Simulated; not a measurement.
C₁₈H₂₈N²⁺, a doped nanocrystal cut from the lattice of diamond (N on an inner site). The state is a doublet with charge 2. Geometry PBE-D4/def2-SVP, that of the charge +1 singlet.

```xyz
47

C    -1.287    0.079   -0.871
C    -0.163   -2.783    1.115
C    -1.489    2.559   -0.486
C    -0.347   -0.300    1.485
C    -0.201    1.690   -2.472
C     0.923   -1.159   -0.472
C     0.707    1.375   -0.145
C     1.856   -1.462    1.846
C    -2.204    1.202   -0.366
C    -0.923    0.339   -2.340
C    -1.120    2.818   -1.960
C    -1.076   -1.646    1.604
C     0.196   -2.506   -0.355
N    -0.001   -0.001   -0.001
C     1.124   -2.814    1.964
C    -0.206    2.501    0.362
C     0.932   -0.334    2.334
C     1.074    1.637   -1.613
C     2.205   -1.195    0.372
H    -1.788   -0.897   -0.769
H    -0.695   -3.752    1.194
H    -2.150    3.365   -0.110
H    -1.004    0.519    1.818
H     0.069    1.870   -3.532
H     1.167   -0.948   -1.526
H     1.619    1.319    0.471
H     2.783   -1.476    2.454
H    -3.113    1.183   -1.001
H    -2.559    1.016    0.667
H    -1.875    0.347   -2.909
H    -0.325   -0.488   -2.772
H    -2.039    2.872   -2.580
H    -0.611    3.799   -2.059
H    -2.046   -1.642    1.067
H    -1.328   -1.780    2.676
H    -0.697   -2.554   -1.009
H     0.891   -3.280   -0.741
H     0.875   -3.022    3.025
H     1.786   -3.637    1.624
H    -0.434    2.396    1.441
H     0.367    3.446    0.268
H     0.616   -0.514    3.382
H     1.450    0.646    2.343
H     1.795    0.889   -1.999
H     1.607    2.609   -1.642
H     2.834   -2.014   -0.035
H     2.807   -0.272    0.254
```

B3LYP takes the VWN-RPA correlation. Single mean-field runs in def2-TZVP are fitted with def2-universal-jkfit. At PBE-D4/def2-TZVP the gap within one spin of the charge 2 doublet nearly closes, so an electron or hole may be smeared out by delocalisation error.

Problem. Estimate the α-spin orbital energies around the gap (eV) with PBE-D4/def2-TZVP, B3LYP-D4/def2-TZVP, PBE0-D4/def2-TZVP.

Solution. 
| orbital | PBE-D4/def2-TZVP | B3LYP-D4/def2-TZVP | PBE0-D4/def2-TZVP |
| --- | --- | --- | --- |
| HOMO−5 | -14.93 | -16.10 | -16.30 |
| HOMO−4 | -14.88 | -16.05 | -16.23 |
| HOMO−3 | -14.78 | -15.92 | -16.10 |
| HOMO−2 | -14.45 | -15.60 | -15.76 |
| HOMO−1 | -14.43 | -15.56 | -15.74 |
| HOMO | -14.37 | -15.51 | -15.67 |
| LUMO | -7.28 | -6.70 | -6.42 |
| LUMO+1 | -6.80 | -5.96 | -5.73 |
| LUMO+2 | -6.44 | -5.83 | -5.55 |
| LUMO+3 | -6.16 | -5.60 | -5.28 |
| LUMO+4 | -6.15 | -5.59 | -5.26 |
| LUMO+5 | -6.04 | -5.51 | -5.19 |
| β HOMO | -14.28 | -15.26 | -15.37 |
| β LUMO | -14.25 | -14.42 | -14.34 |

Wall time of the runs with 47 atoms in the input: PBE-D4/def2-TZVP single point, 8.5 s; B3LYP-D4/def2-TZVP single point, 9 s; PBE0-D4/def2-TZVP single point, 10 s. They ran on one NVIDIA H100 GPU, with 2 threads of AMD EPYC 7R13. Launch command: `dft run in.yaml --threads 2 --pin off --events-out ev --progress --plain --max-ram 32768MiB --backend cuda --devices 0, --max-vram 18GiB`. The times give a sense of scale, and aren't a controlled comparison. The hosts and some GPUs were shared, and the program was a development build.
